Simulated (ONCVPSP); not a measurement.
## Plane-wave convergence, ONCV potential for bromine (Br)

- Element: Br
- Generator: ONCVPSP 4.0.1
- Type: optimised norm-conserving Vanderbilt (ONCV)
- Functional: PBE
- Relativity: scalar-relativistic
- Frozen core: [Ne]
- Valence charge: 25
- Reference configuration: 3s2 3p6 3d10 4s2 4p5
- Partial waves: 3s+4s: rc 0.85 bohr, ncon 5, nbas 9, qcut 15.6 1/bohr, 2 projectors; 3p+4p: rc 1.15 bohr, ncon 4, nbas 7, qcut 13.6 1/bohr, 2 projectors; 3d: rc 0.60 bohr, ncon 3, nbas 8, qcut 23.2 1/bohr, 2 projectors, debl 4.5 Ha
- Local potential: polynomial inside 0.40 bohr (lpopt 3, dvloc0 4 Ha)
- Core correction: none

**Question.** For each optimised wave give the share of its norm inside rc, the residual kinetic energy above qcut (Ha) and the cutoffs (Ha) for errors of 10, 1, 0.1 and 0.01 mHa per electron.

**Answer.**

```tsv
wave	norm inside rc	residual KE	10 mHa	1 mHa	0.1 mHa	0.01 mHa
3s	0.918	2.1e-05	79.9	98.4	111.4	195.4
4s	0.057	9.8e-06	67.0	89.8	106.8	122.1
3p	0.983	1.7e-07	53.2	64.7	74.0	81.2
4p	0.092	1.4e-07	43.8	57.9	69.6	78.8
3d	0.596	2.9e-05	195.3	227.5	252.8	559.5
d projector 2	0.028	4.4e-06	155.9	199.6	233.2	259.3
```

The occupied waves need 227 Ha and 253 Ha for 1 and 0.1 mHa.

The ONCVPSP run behind this took 3.4 s of wall time on one thread (processor not recorded).
